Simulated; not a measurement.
# What each rung costs, and what it gives

Saddle point of CH6ClOSi (charge -1), singlet ([CH₆ClOSi ([OH][SiH3][CH2][Cl])]⁻ → [CH₆OSi ([OH][CH2][SiH3]) + Cl]⁻; bonds formed: C2–O4; bonds broken: Cl1–C2, Si3–O4), PBE0-D4/def2-TZVPD structure:

Cl1  (-2.320, -1.620, 0.726)
C2  (-0.475, -0.126, 0.729)
Si3  (0.212, 0.088, -0.975)
O4  (1.004, 1.107, 0.655)
H5  (-1.148, 0.597, 1.158)
H6  (-0.040, -0.815, 1.437)
H7  (0.020, 1.437, -1.589)
H8  (1.581, -0.491, -1.187)
H9  (-0.582, -0.772, -1.940)
H10  (1.747, 0.594, 0.986)
(Å)

Barriers are electronic and count from the start structure reached by relaxing down the imaginary mode.

Computed with an electronic-structure code (basis: as named in each row); correlated methods freeze the cores. B3LYP uses VWN-RPA correlation. Extrapolation: Hartree–Fock as exp(−7.88 √X), correlation as X^−2.97.

Times are rough, for one single point on 8 threads of a shared host (Oxide Virtual Turin-like).

The estimate by CCSD(T) at an estimated basis limit (MP2 extrapolated from triple and quadruple zeta, plus CCSD(T) − MP2 in triple zeta) is 101.4 kJ/mol.

```
      method        basis  time (s)  barrier (kJ/mol)  method less estimate
          HF       STO-3G   under 1             129.9                  28.5
      PBE-D4       STO-3G   under 1              -8.1                -109.6
       SPW92     def2-SVP   under 1             102.9                   1.5
      PBE-D4     def2-SVP   under 1              85.1                 -16.4
    B3LYP-D4        6-31G   under 1              10.1                 -91.3
     PBE0-D4     def2-SVP   under 1             106.9                   5.5
       SPW92  def2-TZVPPD         1              89.5                 -12.0
      PBE-D4  def2-TZVPPD         2              73.8                 -27.7
     BLYP-D4  def2-TZVPPD         2              58.7                 -42.8
     wB97M-V     def2-SVP         2             117.8                  16.3
     CCSD(T)     def2-SVP         2             126.1                  24.7
     PBE0-D4  def2-TZVPPD         2              96.1                  -5.3
    BHLYP-D4  def2-TZVPPD         2              98.6                  -2.8
    B3LYP-D4  def2-TZVPPD         2              78.9                 -22.6
   r2SCAN-D4  def2-TZVPPD         2              80.8                 -20.6
  r2SCAN0-D4  def2-TZVPPD         2              99.3                  -2.1
CAM-B3LYP-D4  def2-TZVPPD         3              93.9                  -7.6
  RPA on PBE  def2-TZVPPD         3              89.1                 -12.4
      B97M-V  def2-TZVPPD         4              93.3                  -8.1
      B2PLYP  def2-TZVPPD         4              84.8                 -16.6
    PBE-QIDH  def2-TZVPPD         4             107.1                   5.7
     wB97X-V  def2-TZVPPD         4             102.4                   1.0
     wB97M-V  def2-TZVPPD         5              98.6                  -2.9
         MP2  def2-QZVPPD        12             107.9                   6.5
     CCSD(T)  def2-TZVPPD        50              98.2                  -3.2
```

All methods are single points on the PBE0-D4 structures; a negative value means that the method puts the saddle structure below the start.

T1 diagnostic: at most 0.018.

Labels in which every atom is bracketed show which atoms are joined, not bond orders.
